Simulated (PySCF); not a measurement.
Isomers of C4H4F2O, one GFN2-xTB conformer each. Single-point energies are computed at PBE0/pcSseg-1 (PySCF, gas phase, no added dispersion term), electronic only.

```tsv
SMILES	GFN2-xTB relative energy (kcal/mol)
COC1=C(F)[C@@H]1F	49.7
O=C(F)[C@@H]1C[C@H]1F	0.0
C/C(=C/F)C(=O)F	2.7
```

Conformers: `[CH3:1][O:2][C:3]1=[C:4]([F:5])[C@@H:6]1[F:7]` with C1–O2–C3–C4 -179°; `[O:1]=[C:2]([F:3])[C@@H:4]1[CH2:5][C@H:6]1[F:7]` with O1–C2–C4–C5 31°; `[CH3:1]/[C:2](=[CH:3]/[F:4])[C:5](=[O:6])[F:7]` with C1–C2–C5–O6 -179°.

What does PBE0/pcSseg-1 give for the same structures?

| SMILES | PBE0/pcSseg-1 E (Eh) | PBE0/pcSseg-1 (kcal/mol) | GFN2-xTB (kcal/mol) | point group |
| --- | --- | --- | --- | --- |
| C/C(=C/F)C(=O)F | -429.23654 | 0.0 | 2.7 | Cs |
| O=C(F)[C@@H]1C[C@H]1F | -429.23054 | 3.8 | 0.0 | C1 |
| COC1=C(F)[C@@H]1F | -429.12485 | 70.1 | 49.7 | C1 |

GFN2-xTB puts O=C(F)[C@@H]1C[C@H]1F lowest instead; measured from each level's own lowest isomer, the values differ by up to 20.4 kcal/mol (COC1=C(F)[C@@H]1F: 49.7 against 70.1). As drawn, the lowest has a C=O bond, which the highest lacks; the highest has a three-membered ring, which the lowest lacks.

Which frontier levels, dipoles and rotational constants go with these structures?

```
               SMILES  HOMO (eV, PBE0/pcSseg-1)  LUMO (eV)  dipole (D)     A, B, C (MHz)
      C/C(=C/F)C(=O)F                     -8.20      -1.83        4.28  3786, 2397, 1481
O=C(F)[C@@H]1C[C@H]1F                     -9.01      -0.72        2.26  5655, 1598, 1474
    COC1=C(F)[C@@H]1F                     -7.28       0.93        3.17  3777, 1956, 1362
```

Run times: 3 timed runs behind this (PBE0/pcSseg-1 NMR shielding; inputs of 11 atoms) took 9.8 to 22 s of wall time each, on one thread of Arm Neoverse N1 or Arm Neoverse V2 (where recorded). Some hosts were shared with other jobs, which can slow a run.
